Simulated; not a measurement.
The berkelium ion Bk3+, 94 electrons, occupied as [Xe] 4f14 5d10 5f8 6s1.5 6p6 6f0.5 (fractional occupations, a model configuration). All-electron calculation, Dirac Kohn-Sham, RPBE, spin-unpolarised, spherical densities, finite nucleus; open shells are shared between the two j in proportion to 2j + 1; Fermi nuclear charge, rms radius 5.82 fm (estimated from 0.836 A^(1/3) + 0.57 fm). Program: a radial shooting solver on a logarithmic mesh with Libxc functionals.

Unscreened Slater integrals over Kohn-Sham orbitals (cm^-1). Large and small components are both included.

integral,value
"F0(6f7/2,6f7/2)",41578
"F2(6f7/2,6f7/2)",22737
"F4(6f7/2,6f7/2)",15255
"F6(6f7/2,6f7/2)",11318
"F0(6f7/2,6f5/2)",41778
"F2(6f7/2,6f5/2)",22838
"F4(6f7/2,6f5/2)",15312
"G2(6f7/2,6f5/2)",22832
"G4(6f7/2,6f5/2)",15310
"G6(6f7/2,6f5/2)",11355
"F0(6f7/2,5f7/2)",53523
"F2(6f7/2,5f7/2)",7708.6
"F4(6f7/2,5f7/2)",2958.4
"F6(6f7/2,5f7/2)",1783.1
"G0(6f7/2,5f7/2)",2100.4
"G2(6f7/2,5f7/2)",2290.8
"G4(6f7/2,5f7/2)",1760.6
"G6(6f7/2,5f7/2)",1370.2
"F0(6f7/2,5f5/2)",53600
"F2(6f7/2,5f5/2)",7502.7
"F4(6f7/2,5f5/2)",2871.5
"G2(6f7/2,5f5/2)",2278.0
"G4(6f7/2,5f5/2)",1740.9
"G6(6f7/2,5f5/2)",1353.0
"F0(6f5/2,6f5/2)",41983
"F2(6f5/2,6f5/2)",22948
"F4(6f5/2,6f5/2)",15377
"F0(6f5/2,5f7/2)",53945
"F2(6f5/2,5f7/2)",7794.6
"F4(6f5/2,5f7/2)",2959.1
"G2(6f5/2,5f7/2)",2206.0
"G4(6f5/2,5f7/2)",1707.1
"G6(6f5/2,5f7/2)",1331.3
"F0(6f5/2,5f5/2)",54020
"F2(6f5/2,5f5/2)",7578.2
"F4(6f5/2,5f5/2)",2864.4
"G0(6f5/2,5f5/2)",2002.3
"G2(6f5/2,5f5/2)",2186.9
"G4(6f5/2,5f5/2)",1683.5
"F0(5f7/2,5f7/2)",172360
"F2(5f7/2,5f7/2)",85653
"F4(5f7/2,5f7/2)",55878
"F6(5f7/2,5f7/2)",41001
"F0(5f7/2,5f5/2)",174500
"F2(5f7/2,5f5/2)",86745
"F4(5f7/2,5f5/2)",56617
"G2(5f7/2,5f5/2)",86621
"G4(5f7/2,5f5/2)",56551
"G6(5f7/2,5f5/2)",41509
"F0(5f5/2,5f5/2)",176710
"F2(5f5/2,5f5/2)",87942
"F4(5f5/2,5f5/2)",57441

The run behind this needed 0.21 s of wall time on one thread (processor not recorded).
